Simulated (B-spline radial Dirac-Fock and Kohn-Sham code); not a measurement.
# Photoemission from Cm at 1530 eV, detector at θ = 60°, φ = 180°

System: the Cm atom, [Rn] 5f7 6d1 7s2. Method: Dirac-Hartree-Slater photoionisation with a Latter tail; cross sections with all multipoles, angular parameters from the dipole term and its interference with E2. Computed with an atomic code on a B-spline grid. Thresholds are tabulated edges, those marked * orbital energies of the model. For linearly polarised light dσ/dΩ = σ/(4π) [1 + β P₂(cos θ) + (δ + γ cos²θ) sin θ cos φ], with θ from the polarisation vector and φ the angle between the beam and the projection of the electron momentum on the plane normal to the polarisation. The dipole factor is 1 + βP₂ and the non-dipole term is the rest of the bracket. Open shells are filled statistically over j.

Input file task.json (cfg lists n, l and occupation; rrms is the nuclear radius in fm):

```json
{"items": [{
  "Z": 96,
  "q": 0,
  "cfg": [[1, 0, 2], [2, 0, 2], [2, 1, 6], [3, 0, 2], [3, 1, 6], [3, 2, 10], [4, 0, 2], [4, 1, 6], [4, 2, 10], [4, 3, 14], [5, 0, 2], [5, 1, 6], [5, 2, 10], [5, 3, 7], [6, 0, 2], [6, 1, 6], [6, 2, 1], [7, 0, 2]],
  "A": 247,
  "rrms": 5.8153,
  "do": "xps",
  "hv": [64.2, 66.0, 100, 116.0, 125.0, 167.0, 182.0, 400, 527.0, 748.0, 822.0, 1000, 1253.6, 1430.0, 1530.0, 1860.0, 2290.0, 3960.0, 5200.0, 5414.7, 5520.0, 6000, 6370.0, 7980.0, 8660.0, 10400.0, 12000, 13300.0, 15000],
  "edges": {"K": 128241.0, "L1": 24526.0, "L2": 23651.0, "L3": 18970.0, "M1": 6337.0, "M2": 5937.0, "M3": 4838.0, "M4": 4224.0, "M5": 4009.0, "N1": 1684.0, "N2": 1498.0, "N3": 1207.0, "N4": 916.0, "N5": 862.0, "N6": 484.0, "N7": 470.0, "O1": 383.0, "O2": 313.0, "O3": 229.0, "O4": 124.0, "O5": 110.0}
}]}
```

Run with: `python xray2_run.py task.json out`

```
subshell  threshold (eV)  σ (kb)      β      γ       δ  dipole factor  non-dipole term  dσ/dΩ (kb/sr)
   4p1/2          1498.0    19.0  -0.83  -0.65   0.259          1.104           -0.084           1.54
   4p3/2          1207.0     110   0.48   0.20   0.131          0.940           -0.156           6.89
   4d3/2           916.0     157   0.43   0.19   0.092          0.947           -0.121           10.3
   4d5/2           862.0     242   0.80   0.22   0.058          0.899           -0.098           15.4
   4f5/2           484.0     333   0.88   0.00   0.045          0.890           -0.038           22.6
   4f7/2           470.0     425   0.90   0.00   0.047          0.887           -0.041           28.6
      5s           383.0    10.2   1.50   0.72   0.002          0.812           -0.158          0.531
   5p1/2           313.0    8.93   1.25   0.70  -0.001          0.844           -0.150          0.493
   5p3/2           229.0    33.0   1.22   0.35   0.005          0.847           -0.079           2.02
   5d3/2           124.0    36.2   1.00   0.10   0.000          0.875           -0.021           2.46
   5d5/2           110.0    53.2   1.26   0.05   0.001          0.842           -0.012           3.52
   5f5/2          12.74*    15.5   1.06   0.06   0.044          0.867           -0.051           1.01
   5f7/2          11.16*    19.3   1.08   0.07   0.046          0.865           -0.054           1.25
      6s          60.11*    2.38   1.55   0.66   0.001          0.806           -0.143          0.125
   6p1/2          39.05*    1.79   1.37   0.64  -0.011          0.829           -0.128          0.100
   6p3/2          26.36*    5.52   1.30   0.31  -0.002          0.838           -0.066          0.339
   6d3/2           4.19*   0.238   1.06   0.08  -0.003          0.868           -0.015         0.0162
   6d5/2           3.50*   0.303   1.31   0.04   0.000          0.837           -0.007         0.0200
      7s           5.92*   0.227   1.56   0.65   0.001          0.805           -0.140         0.0120
```
